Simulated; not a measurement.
Total energies of MgMe(CCH) (C₃H₄Mg) from the program at PBE-D4/def2-TZVP, gas phase (1 Eh = 27.2114 eV = 2625.5 kJ/mol). The reference geometry is relaxed at PBE-D4/def2-TZVP.

```
atom   x (Å)   y (Å)   z (Å)
 Mg1   0.002   0.003  -0.009
  C2   1.162   0.115  -1.737
  H3   2.238   0.073  -1.507
  H4   0.984   1.051  -2.289
  H5   0.944  -0.716  -2.427
  C6  -1.127  -0.110   1.679
  C7  -1.805  -0.178   2.699
  H8  -2.399  -0.237   3.592
```

```tsv
state	geometry	energy (Eh)
charge 0 singlet	reference	-316.49305
charge 1 doublet	reference	-316.16189
free Mg atom (singlet)	–	-199.94297
free C atom (triplet)	–	-37.79597
free H atom (doublet)	–	-0.49962
```

(1) Work out the vertical ionisation energy to the doublet.

(2) What is the binding energy per atom against free atoms?

(1) E(charge 1 doublet) − E(charge 0 singlet) = -316.16189 − (-316.49305) = 0.33116 Eh = 9.01 eV. For comparison, −ε of the highest occupied level is 6.09 eV at this level, 2.92 eV less.

(2) Atoms: 1 × (-199.94297) + 3 × (-37.79597) + 4 × (-0.49962) = -315.32936 Eh. Binding: -315.32936 − (-316.49305) = 1.16369 Eh = 31.67 eV, or 3.96 eV for each of 8 atoms (no zero-point energy, no counterpoise term).

At PBE-D4/def2-TZVP the gap within one spin of the charge 1 doublet nearly closes, so an electron or hole may be smeared out by delocalisation error.

Time and hardware: of two timed runs behind this (PBE-D4/def2-TZVP single point; inputs of 8 atoms), the shorter took 0.85 s of wall time and the longer 7.5 s, on 4 threads of Arm Neoverse V1. Launch command: `dft run in.yaml --threads 4 --pin off --events-out ev --progress --plain --max-ram 3916MiB`. The hosts were shared, and the program was a development build.
